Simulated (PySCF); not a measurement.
cadmium atom (Cd), singlet (core potentials on Cd).

Input for PySCF:
```python
from pyscf import gto, scf, dft, tdscf

mol = gto.M(
    atom='''
Cd    0.000000    0.000000    0.000000
''',
    basis='def2-tzvp',
    ecp={'Cd': 'def2-tzvp'},
    charge=0,
    spin=0,
    verbose=4,
)

mf = dft.RKS(mol)
mf.xc = 'camb3lyp'
mf.kernel()
td = mf.TDA()
td.nstates = 5
td.kernel()
td.analyze(verbose=3)
```

Question: What lowest singlet excitation energy (triplets, which lie lower, were not sought) does CAMB3LYP/def2-TZVP, TDA run with PySCF give?

Answer: 5.67 eV

Question: What number of basis functions does CAMB3LYP/def2-TZVP, TDA give?

Answer: 40

Question: What HOMO energy does CAMB3LYP/def2-TZVP, TDA give?

Answer: -7.62 eV
